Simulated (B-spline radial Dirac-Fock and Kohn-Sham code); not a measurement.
Cross section and asymmetry of the 6p3/2 subshell of Hs⁷⁺

System: hassium as Hs⁷⁺ in the configuration 1s2 2s2 2p6 3s2 3p6 3d10 4s2 4p6 4d10 4f14 5s2 5p6 5d10 5f14 6s2 6p6 6d1 (predicted ground configuration). The computed 6p3/2 threshold is 133.0 eV; without correlation, outer thresholds are uncertain by 1 to 2 eV. With an open shell the threshold is an average over the terms of the final ion.

Input of the calculation (task.json; shells as n, l, electrons):

```json
{"items": [{
  "Z": 108,
  "q": 7,
  "cfg": [[1, 0, 2], [2, 0, 2], [2, 1, 6], [3, 0, 2], [3, 1, 6], [3, 2, 10], [4, 0, 2], [4, 1, 6], [4, 2, 10], [4, 3, 14], [5, 0, 2], [5, 1, 6], [5, 2, 10], [5, 3, 14], [6, 0, 2], [6, 1, 6], [6, 2, 1]],
  "A": 269,
  "rrms": 5.9666,
  "do": ["binding", "quiet", "photo", "scan"],
  "hv": [29.0, 48.8, 76.5, 97.8, 154.0, 201.0, 790.0, 1220.0, 1320.0, 1670.0, 2560.0, 3310.0, 3440.0, 5320.0, 6080.0, 8290.0, 26600.0, 49400.0, 50500.0, 51700.0, 58600.0, 74900.0, 78100.0, 158000.0]
}]}
```

Command: `python xray_run.py task.json out`

Method: the independent-particle Dirac-Slater model, thresholds from Dirac-Fock. Computed with a B-spline atomic structure program. Interchannel coupling and autoionising resonances are not included, so magnitudes near threshold are approximate.

| kinetic energy (eV) | σ (Mb) | β |
| --- | --- | --- |
| 1.5 | 0.318 | 0.41 |
| 1.9 | 0.316 | 0.40 |
| 2.3 | 0.314 | 0.39 |
| 2.9 | 0.311 | 0.37 |
| 3.7 | 0.307 | 0.36 |
| 4.6 | 0.302 | 0.34 |
| 5.7 | 0.297 | 0.31 |
| 7.2 | 0.290 | 0.28 |
| 9.0 | 0.283 | 0.24 |
| 11.2 | 0.273 | 0.20 |
| 14.0 | 0.261 | 0.13 |
| 17.5 | 0.246 | 0.06 |
| 21.9 | 0.231 | -0.01 |
| 27.4 | 0.218 | -0.06 |
| 34.2 | 0.204 | -0.14 |
| 42.8 | 0.186 | -0.24 |
| 53.5 | 0.169 | -0.32 |
| 66.9 | 0.151 | -0.40 |
| 83.7 | 0.134 | -0.46 |
| 104.7 | 0.117 | -0.49 |
| 130.9 | 0.102 | -0.48 |
| 163.6 | 0.0874 | -0.44 |
| 204.6 | 0.0744 | -0.35 |
| 255.8 | 0.0622 | -0.24 |
| 319.9 | 0.0511 | -0.10 |
| 400.0 | 0.0414 | 0.05 |

The cross section shows no minimum in this range. It is largest at the lowest energy, 0.318 Mb. β ranges from -0.49 (at 104.7 eV) to 0.41.

Run: 8.3 s of CPU time on 1 thread of Neoverse-V1 (shared host), peak memory 0.44 GiB.
